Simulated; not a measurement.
All-electron atom: Ra III in [Rn] (the NIST ground configuration).

All-electron calculation, Dirac Kohn-Sham, LDA (Slater exchange, Perdew-Wang correlation), spin-unpolarised, spherical densities, point nucleus. Program: a radial shooting solver on a logarithmic mesh with Libxc functionals.

Energy parts (Ry):
part                        energy
total                  -50073.5983
kinetic                 60050.1209
electron-nucleus      -128088.5332
Hartree                 18821.6311
exchange-correlation     -856.8172

Orbitals (lengths in bohr, moments of r in powers of bohr; r(max) is where P^2 peaks):
orbital  occ.  eigenvalue (Ry)    r(max)      <r>      <r^2>
1s1/2       2        -7640.722  0.008776  0.01456  0.0002961
2s1/2       2        -1403.555   0.05189  0.06045   0.004397
2p1/2       2        -1351.561   0.03743  0.04922   0.003057
2p3/2       4        -1125.664   0.04587  0.05891   0.004229
3s1/2       2        -348.7361    0.1462   0.1573    0.02845
3p1/2       2        -325.1412    0.1357   0.1481    0.02567
3p3/2       4        -273.7270    0.1526   0.1656    0.03188
3d3/2       4        -235.7180    0.1177   0.1432    0.02406
3d5/2       6        -225.0535    0.1222   0.1484    0.02572
4s1/2       2        -86.16275    0.3265   0.3438     0.1336
4p1/2       2        -75.69712    0.3229   0.3431     0.1341
4p3/2       4        -62.58863    0.3564   0.3789     0.1631
4d3/2       4        -45.73326    0.3451   0.3781     0.1649
4d5/2       6        -43.29913    0.3549   0.3891     0.1744
4f5/2       6        -21.21104    0.3055   0.3851     0.1749
4f7/2       8        -20.60577    0.3099   0.3907     0.1800
5s1/2       2        -18.66284    0.6891   0.7317     0.5991
5p1/2       2        -14.76320    0.7133   0.7674     0.6620
5p3/2       4        -11.86652    0.7867   0.8495     0.8109
5d3/2       4         -6.22071    0.8681   0.9792      1.093
5d5/2       6         -5.81040    0.8937    1.010      1.164
5f5/2       0         -0.62556     1.415    2.258      6.557
5f7/2       0         -0.60444     1.458    2.339      7.034
6s1/2       2         -3.47653     1.516    1.669      3.115
6p1/2       2         -2.43600     1.681    1.894      4.031
6p3/2       4         -2.00522     1.887    2.132      5.104
7s1/2       0         -0.92932     3.569    3.877      16.72

The highest occupied level is 6p3/2 at -27.282 eV. The density falls to 0.001 e/bohr^3 at r = 3.93 bohr. For comparison, the ionisation energy in NIST's Atomic Spectra Database is 31 eV (theoretical). In exact Kohn-Sham theory the highest level is minus the ionisation energy, but local and semilocal functionals leave it too shallow, through self-interaction and a potential that decays too fast; potentials with the right tail come closer. Summed over all electrons, <r^2> = 57.73 bohr^2, which gives a Langevin (diamagnetic) susceptibility term of -45.7 x 10^-6 cm^3/mol.

Timing: the run behind this needed 0.27 s of wall time on one thread of Arm Neoverse N1. The host was shared with other jobs.
